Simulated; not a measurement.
All-electron atom: Se2+ in [Ar] 3d10 4s2 5p2 (not the ground configuration).

All-electron calculation, Dirac Kohn-Sham, AM05, spin-unpolarised, spherical densities, finite nucleus; open shells fill j = l - 1/2 first; Fermi nuclear charge, rms radius 4.14 fm. Program: a radial shooting solver on a logarithmic mesh with Libxc functionals.

Energy parts (hartree):
total: -2424.53025
kinetic: 2482.05253
electron-nucleus: -5816.79878
Hartree: 993.99653
exchange-correlation: -83.78052

Orbitals (lengths in bohr, moments of r in powers of bohr; <r^-3> diverges for s and p1/2; r(max) is where P^2 peaks):
| orbital | occ. | eigenvalue (hartree) | <1/r> | r(max) | <r^-3> | small-component weight |
|---|---|---|---|---|---|---|
| 1s1/2 | 2 | -460.0403 | 34.52 | 0.02883 | - | 1.51e-02 |
| 2s1/2 | 2 | -60.30103 | 7.675 | 0.1648 | - | 2.97e-03 |
| 2p1/2 | 2 | -54.26929 | 7.646 | 0.1296 | - | 2.97e-03 |
| 2p3/2 | 4 | -52.73784 | 7.409 | 0.1328 | 1176 | 2.90e-03 |
| 3s1/2 | 2 | -9.15270 | 2.498 | 0.5028 | - | 7.06e-04 |
| 3p1/2 | 2 | -7.08868 | 2.380 | 0.4947 | - | 6.56e-04 |
| 3p3/2 | 4 | -6.87233 | 2.323 | 0.5034 | 167.5 | 6.38e-04 |
| 3d3/2 | 4 | -3.30276 | 2.051 | 0.4497 | 20.61 | 5.18e-04 |
| 3d5/2 | 6 | -3.26952 | 2.037 | 0.4524 | 19.96 | 5.13e-04 |
| 4s1/2 | 2 | -1.74632 | 0.8308 | 1.427 | - | 1.26e-04 |
| 5p1/2 | 2 | -0.45773 | 0.3092 | 4.055 | - | 2.75e-05 |
| 5p3/2 | 0 | -0.45253 | 0.3066 | 4.091 | 4.086 | 2.73e-05 |

The highest occupied level is 5p1/2 at -12.455 eV. The density falls to 0.001 e/bohr^3 at r = 5.41 bohr.

The run behind this took 0.12 s of wall time on one thread (processor not recorded).
